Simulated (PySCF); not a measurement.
Someone meant to run PySCF with CCSD/STO-3G on C2H7OS, charge +1, singlet, geometry from GFN2-xTB.

PySCF was given this input:
```python
from pyscf import gto, scf, cc

mol = gto.Mole()
mol.atom = '''
    C     1.401716   -0.754816   -0.131449
    S    -0.026312    0.131071    0.513168
    C    -1.337218   -0.837108   -0.250863
    O    -0.020319    1.383872   -0.487622
    H     2.306063   -0.236592    0.177121
    H     1.410650   -1.757037    0.287329
    H     1.354837   -0.796001   -1.215898
    H    -1.193836   -0.872577   -1.327017
    H    -2.294393   -0.374815   -0.023454
    H    -1.322460   -1.839154    0.168169
    H    -0.064312    2.259605   -0.082083
'''
mol.basis = 'sto-3g'
mol.charge = 1
mol.spin = 1
mol.verbose = 5
mol.build()

mf = scf.RHF(mol)
mf.kernel()

mycc = cc.CCSD(mf)
mycc.kernel()
print('E(CCSD) = %.10f' % mycc.e_tot)
```

Output, abridged:

```
Traceback (most recent call last):
  File "input.py", line 21, in <module>
  File "site-packages/pyscf/gto/mole.py", line 2604, in build
  File "site-packages/pyscf/gto/mole.py", line 2392, in nelec
RuntimeError: Electron number 42 and spin 1 are not consistent
Note mol.spin = 2S = Nalpha - Nbeta, not 2S+1
```

### Question
What went wrong, and how is it mended?

### Answer
spin was given the multiplicity 2S+1, but PySCF reads 2S. The program stops before any SCF cycle: `RuntimeError: Electron number 42 and spin 1 are not consistent`. Mend: spin=0.
```diff
 mol.charge = 1
-mol.spin = 1
+mol.spin = 0
 mol.build()
```
The mended run converges to -545.91687 Eh.
